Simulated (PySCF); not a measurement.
Identify the unknown among the candidates.

All candidates are C3H3F2NSi.

| technique | computed result |
| --- | --- |
| 13C NMR | chemical shifts (computed TMS as zero) by class: 155.2 (1 C), 127.4 (1 C), 120.9 (1 C) ppm [GIAO PBE0/pcSseg-1] |
| Dipole | 2.86 D [wB97X-D/def2-SVPD] |
| Triplet | lowest triplet excitation (Tamm–Dancoff): 3.69 eV [TDA wB97X-D/def2-SVPD] |
| 1H NMR | chemical shifts (computed TMS as zero) by class: 6.97 (1 H), 6.34 (1 H), 5.39 (1 H) ppm [GIAO PBE0/pcSseg-1] |
| NMR, other nuclei | isotropic shieldings of nuclei other than C and H, by class: -62 (1 N), 326 (2 F), 371 (1 Si) ppm [GIAO PBE0/pcSseg-1] |
| Rotational structure | rotational constants A, B, C: 4.203, 1.152, 1.133 GHz [GFN2-xTB] |
| UV, strongest line | among the 8 lowest singlet transitions: S2 at 6.12 eV (203 nm, f = 0.323) [TDDFT wB97X-D/def2-SVPD] |
| UV, first state | lowest singlet excitation: 6.03 eV (205 nm, f = 0.002) [TDDFT wB97X-D/def2-SVPD] |
| Polarisability | 62.0 au [wB97X-D/def2-SVPD] |

Electronic properties: PySCF, gas phase, density fitting. Levels stand in brackets. One conformer (not necessarily the lowest) at the GFN2-xTB geometry, without solvent, vibrations or thermal averaging. NMR values are class means; diastereotopic atoms form classes of their own.

Question: Which candidate is it?
A. `N#C[C@@]1(F)[SiH2][C@H]1F`
B. `N#C/C(F)=C(\F)[SiH3]`
C. `N#C/C=C\[SiH](F)F`
D. `N#C/C(F)=C(/F)[SiH3]`
E. `N#C/C=C/[SiH](F)F`

Answer: C. It is `N#C/C=C\[SiH](F)F`. Numbering: `[N:1]#[C:2]/[CH:3]=[CH:4]\[SiH:5]([F:6])[F:7]`. Its formula, C3H3F2NSi, gives 3 degrees of unsaturation: 0 rings and 3 π bonds in the structure found. 3 carbons fall into 3 classes; from least to most shielded: alkene CH carbon [C4] (155.2 ppm), alkene CH carbon [C3] (127.4 ppm), nitrile carbon [C2] (120.9 ppm). Hydrogen classes from least to most shielded: 1 H on an alkene CH carbon, C4 (6.97 ppm), 1 H on an alkene CH carbon, C3 (6.34 ppm), 1 H on a fluorine-bound silicon, Si5 (5.39 ppm). The other shieldings belong to: -62 ppm, nitrile nitrogen [N1]; 326 ppm, silicon-bound fluorine [F6/F7]; 371 ppm, fluorine-bound silicon [Si5]. S1 is mainly HOMO−1→LUMO (weight 0.92); the largest Löwdin shares of the orbital it empties are 0.20 on the nitrile nitrogen, 0.15 on an alkene CH carbon, 0.14 on the nitrile carbon and 0.14 on the fluorine-bound silicon, of the orbital it fills 0.31 on an alkene CH carbon, 0.27 on an alkene CH carbon, 0.13 on the nitrile nitrogen and 0.11 on the nitrile carbon. By its constants the optimised geometry is a nearly prolate symmetric top.

The others, at the same levels:
- `N#C[C@@]1(F)[SiH2][C@H]1F` fails: its computed 13C shifts are 119.0 (1 C), 83.9 (1 C), 72.9 (1 C) ppm, 1H shifts are 5.58 (1 H), 3.64 (1 H), 3.45 (1 H) ppm and lowest singlet excitation is 5.45 eV (227 nm, f = 0.008) (against 6.03 eV).
- `N#C/C(F)=C(/F)[SiH3]` fails: its computed 13C shifts are 171.4 (1 C), 140.7 (1 C), 117.4 (1 C) ppm, 1H shifts are 4.46 (3 H) ppm and lowest singlet excitation is 5.66 eV (219 nm, f = 0.003) (against 6.03 eV).
- `N#C/C=C/[SiH](F)F` fails: its computed static isotropic polarisability is 64.2 au (against 62.0 au), rotational constant A is 6.086 GHz (against 4.203 GHz) and smallest rotational constant is 0.855 GHz (against 1.133 GHz).
- `N#C/C(F)=C(\F)[SiH3]` fails: its computed 13C shifts are 182.5 (1 C), 146.6 (1 C), 113.2 (1 C) ppm, 1H shifts are 4.43 (3 H) ppm and lowest singlet excitation is 5.82 eV (213 nm, f = 0.000) (against 6.03 eV).

Each candidate is one conformer, not necessarily the lowest. Dipoles, sizes and rotational constants follow the conformer. The torsions of the flexible species, by atom-mapped SMILES:
- `[N:1]#[C:2]/[CH:3]=[CH:4]\[SiH:5]([F:6])[F:7]`: C3–C4–Si5–F6 130°
- `[N:1]#[C:2]/[CH:3]=[CH:4]/[SiH:5]([F:6])[F:7]`: C3–C4–Si5–F6 -12°

Wall times with 10 atoms in the input: PBE0/pcSseg-1 NMR shielding (4 runs), 15 to 35 s each; TDDFT wB97X-D/def2-SVPD (5 runs), 28 to 31 s each. They ran on one thread of various Arm Neoverse and Intel Xeon processors. This isn't a like-for-like benchmark. The hosts were shared with other jobs.
